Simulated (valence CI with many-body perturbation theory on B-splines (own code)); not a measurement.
# Hyperfine factors and g values of Sg XXXVI

Calculated by configuration interaction combined with many-body perturbation theory (CI+MBPT): three valence electrons over a frozen Dirac-Fock core [Xe] 4f14, a basis of 9 s, 9 p, 10 d, 8 f, 5 g, 3 h, 1 i functions for each j, with the one-electron correlation potential Σ1, the two-electron term Σ2, the three-electron term Σ3, Breit, model QED; selected CI, second order for the rest (own B-spline code, finite nucleus).

No measured spectrum was set against this ion. As an estimate, large intervals hold to a few tenths of a per cent, small ones and those within an open d or f shell to about a per cent. Only levels of the ground parity were solved; by the run's estimate the other parity begins above the list, which can be wrong where configurations are misplaced.

A/g_I is the dipole constant over the nuclear g factor μ/I (μ in nuclear magnetons, uniformly magnetised nucleus), B/Q the quadrupole constant per barn. Both hold the static response of the core; the bare values leave it out. Large factors of s and p1/2 electrons are usually good to 5 to 10 %; those of open d and f shells near neutrality can be off by tens of per cent, and small factors of p3/2, d and f electrons come from cancelling terms and can be off by a factor of two or in sign, in half-filled shells by more. B is blank for J = 1/2, where it vanishes, and for nearly pure S terms. Energies count from the lowest level.

Levels are named by their leading jj configuration (3d3/2^4 stands for four electrons in 3d with j = 3/2), which in mixed levels can hold well under half, so a name can repeat and another be missing. Letters in brackets count levels of one name in rising energy.

| Level | E (cm⁻¹) | g | A/g_I (MHz) | A/g_I bare | B/Q (MHz/b) | B/Q bare |
| --- | --- | --- | --- | --- | --- | --- |
| (5d3/2^3) J=3/2 | 0 | 0.746 | 30200 | 29100 | -23700 | -22000 |
| (5d3/2^2 5d5/2) J=5/2 [a] | 209850 | 1.062 | 15000 | 16100 | -13000 | -12300 |
| (5d3/2^2 5d5/2) J=3/2 | 222370 | 1.167 | 10700 | 12800 | -3090 | -2800 |
| (5d3/2^2 5d5/2) J=9/2 | 235320 | 1.033 | 17300 | 18500 | 23500 | 20900 |
| (5d3/2^2 5d5/2) J=7/2 | 235370 | 1.038 | 16700 | 17900 | 9270 | 8180 |
| (5d3/2^2 5d5/2) J=1/2 | 235460 | 1.798 | -20900 | -14500 |  |  |
| (5d3/2^2 5d5/2) J=5/2 [b] | 290250 | 1.221 | 8170 | 10700 | 38100 | 34600 |
| (5d3/2 5d5/2^2) J=7/2 [a] | 440860 | 1.137 | 10800 | 12400 | -4890 | -4650 |
| (5d3/2 5d5/2^2) J=9/2 | 453580 | 1.136 | 11800 | 13500 | 4410 | 3530 |
| (5d3/2 5d5/2^2) J=3/2 [a] | 462530 | 1.109 | 13800 | 15500 | -21200 | -19300 |
| (5d3/2 5d5/2^2) J=1/2 | 469500 | 1.532 | -11400 | -7590 |  |  |
| (5d3/2 5d5/2^2) J=5/2 [a] | 470750 | 1.327 | 369 | 3060 | 24300 | 22100 |
| (5d3/2 5d5/2^2) J=11/2 | 476020 | 1.088 | 14100 | 15500 | 45200 | 41300 |
| (5d3/2 5d5/2^2) J=5/2 [b] | 494090 | 1.083 | 15300 | 16900 | -8860 | -8090 |
| (5d3/2 5d5/2^2) J=7/2 [b] | 494490 | 1.084 | 14700 | 16200 | 9900 | 9360 |
| (5d3/2 5d5/2^2) J=3/2 [b] | 541200 | 0.863 | 26700 | 26900 | 30300 | 27800 |
| (5d5/2^3) J=9/2 | 684280 | 1.175 | 8800 | 10600 | 2030 | 1910 |
| (5d5/2^3) J=3/2 | 713210 | 1.164 | 9130 | 10800 | 906 | 841 |
| (5d5/2^3) J=5/2 | 737320 | 1.177 | 8800 | 10600 | 1830 | 1720 |

Time and hardware: the run behind this needed 79 s of wall time on one thread of Arm Neoverse V1. The host was shared with other jobs.
